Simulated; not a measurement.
Minus the highest occupied eigenvalue as an estimate of the ionisation energy, K to K18+. The LB94 potential has the -1/r tail that LDA and GGA lack but no energy functional. All-electron calculation, Dirac Kohn-Sham, LB94 model potential, spin-unpolarised, spherical densities, finite nucleus; open shells fill j = l - 1/2 first; Fermi nuclear charge, rms radius 3.4349 fm. Program: a radial shooting solver on a logarithmic mesh with Libxc functionals.

species  configuration   HOMO  -e(HOMO) (eV)  <r> (bohr)  IE, NIST (eV)       kind
K             [Ar] 4s1  4s1/2          4.944        4.29          4.341       exp.
K+                [Ar]  3p3/2         31.233        1.43         31.625       exp.
K2+       [Ne] 3s2 3p5  3p3/2         45.975        1.36         45.803  semi-emp.
K3+       [Ne] 3s2 3p4  3p3/2         61.973        1.30          60.92  semi-emp.
K4+       [Ne] 3s2 3p3  3p3/2         79.131        1.24           82.7  semi-emp.
K5+       [Ne] 3s2 3p2  3p1/2         97.808        1.19           99.4  semi-emp.
K6+       [Ne] 3s2 3p1  3p1/2         117.20        1.14          117.6       exp.
K7+           [Ne] 3s2  3s1/2         156.08        1.08         154.87  semi-emp.
K8+           [Ne] 3s1  3s1/2         177.81        1.04         175.82  semi-emp.
K9+               [Ne]  2p3/2         495.48       0.345          503.7  semi-emp.
K10+      [He] 2s2 2p5  2p3/2         560.03       0.335            566  semi-emp.
K11+      [He] 2s2 2p4  2p3/2         627.36       0.325            631  semi-emp.
K12+      [He] 2s2 2p3  2p3/2         697.35       0.316          714.7  semi-emp.
K13+      [He] 2s2 2p2  2p1/2         773.78       0.306          786.3  semi-emp.
K14+      [He] 2s2 2p1  2p1/2         848.96       0.298          860.9  semi-emp.
K15+          [He] 2s2  2s1/2         960.57       0.341          967.7  semi-emp.
K16+          [He] 2s1  2s1/2         1027.4       0.336         1034.5     theory
K17+              [He]  1s1/2         4574.0      0.0802         4610.8     theory
K18+               1s1  1s1/2         4854.4      0.0788         4934.0     theory

Reference values: NIST Atomic Spectra Database (exp. = measured, semi-emp. = semi-empirical, theory = theoretical value adopted there). Spin polarisation and multiplet splitting are left out.

Beside tabulated values, note that spin-unpolarised runs miss the spin-polarisation part of the exchange energy of open shells.

Timing: 19 timed runs behind this took 0.01 to 2.9 s of wall time each (median 0.04 s), on one thread (processor not recorded).
